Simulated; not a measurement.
Reactions of C2H6FNSi (`C[SiH](F)C=N`).

Calculated with an electronic-structure code (gas phase, PBE0-D4/def2-TZVP geometries, no zero-point term in ΔE). CCSD(T)/CBS adds triple-zeta CCSD(T) − MP2 to the extrapolated MP2 energy (def2 sets, frozen cores). This one scheme is used for every species. For Ga, Ge, Se outer-core shells are correlated without core-valence functions, which leaves a few kJ/mol of doubt a bond. Scalar relativity is left out up to krypton. Each species was taken in one conformer, which may not be the lowest.

**Question.** Order these by ΔE at CCSD(T)/CBS, lowest first. (Estimate.)
A. `C[SiH](F)C=N` + `OC[SeH]` → `N=COC[SeH]` + `C[SiH2]F`
B. `C[SiH](F)C=N` + `NCF` → `N=C[SiH](N)F` + `CCF`
C. `C[SiH](F)C=N` + `CCO` → `CCO[SiH](C)F` + `C=N`
D. `C[SiH](F)C=N` + `[OH][GaH][OH]` → `C[SiH](O)F` + `N=[CH][GaH][OH]`
E. `C[SiH](F)C=N` + `C=O` → `N=CC=O` + `C[SiH2]F`
F. `C[SiH](F)C=N` + `[OH][Ge]([OH])([Cl])[Cl]` → `C[O][Ge]([OH])([Cl])[Cl]` + `N=C[SiH2]F`

**Answer.** C (-124.8 kJ/mol), B (-70.0 kJ/mol), D (-37.0 kJ/mol), E (-5.5 kJ/mol), A (+9.5 kJ/mol), F (+106.1 kJ/mol).

Largest T1 diagnostic: 0.015, for `C=O`.

Wall times of runs on species here: PBE0-D4/def2-TZVP vibrational analysis (14 runs), 4 s to 2.3 min each. They ran on 2 to 4 threads of various AMD EPYC and Arm Neoverse processors (where recorded). Some shared hosts; development build.
